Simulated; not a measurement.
Relaxation path of [germylsilane]+ (intended: bonds 3 Ge–H, 1 Ge–Si, 3 H–Si) (flat 2D drawing taken as the geometry). Calculation: r2SCAN/def2-TZVP, unrestricted.

```xyz
8

Si    -1.1694     0.0001     0.0000
Ge     1.1592     0.0001     0.0000
H     -2.6328     0.0001     0.0000
H     -1.1694     1.4624     0.0000
H     -1.1694    -1.4635     0.0000
H      2.6634     0.0001     0.0000
H      1.1592    -1.5011     0.0000
H      1.1592     1.5018     0.0000
```
Charge +1, spin multiplicity 2.

Energy above the end point at the optimiser's evaluations (trial steps that it rejected included):

```
evaluation | kcal/mol
        1 | ############################## 88.01
        2 | ##################### 62.53
        4 | ######## 22.37
        5 | ##### 13.92
        6 | #### 11.76
        8 | #### 10.98
        9 | #### 10.69
       10 | ### 10.24
       12 | ### 8.97
       13 | ### 8.27
       14 | ### 7.57
       16 | ## 6.33
       17 | ## 5.79
       18 | ## 5.29
       20 | # 4.40
       21 | # 4.01
       23 | # 3.31
       24 | # 3.00
       25 | # 2.71
       27 | # 2.20
       28 | # 1.96
       29 | # 1.74
       31 |  1.34
       32 |  1.16
       33 |  0.98
       35 |  0.67
       36 |  0.52
       37 |  0.38
       39 |  0.12
       40 |  0.00
```

Distances along the way (Å):

```json
[
 {"evaluation": "1", "H5–H7": "2.33", "Si1–Ge2": "2.33"},
 {"evaluation": "8", "H5–H7": "2.69", "Si1–Ge2": "4.20"},
 {"evaluation": "16", "H5–H7": "5.68", "Si1–Ge2": "7.19"},
 {"evaluation": "24", "H5–H7": "8.80", "Si1–Ge2": "10.30"},
 {"evaluation": "32", "H5–H7": "11.92", "Si1–Ge2": "13.42"},
 {"evaluation": "40", "H5–H7": "15.04", "Si1–Ge2": "16.54"}
]
```

Outcome: it ends as separated H3Si + GeH3 (closest contact H5···H7 15.0 Å, total charge +1); no bound minimum reached, the pieces drift apart (imaginary modes left, in cm⁻¹: 26i, 14i, 13i; the symmetry of the start may hold them in an orientation that does not bind) (C2v). Which piece holds the charge and spin is not read from the run, but the steady fall in energy at long range is the mark of the functional's delocalisation error: the charge is spread over both pieces, which then repel. A real cation and a neutral radical would not repel at such distances. Distances between the pieces and their soft modes are only loosely converged; the energy is still falling where the run stops, so the gap to the bound structure is not a dissociation energy. Another start of this set ends 18.4 kcal/mol lower at this level (the intended structure, bonds 3 Ge–H, 1 Ge–Si, 3 H–Si; C3v). <S²> = 0.76.
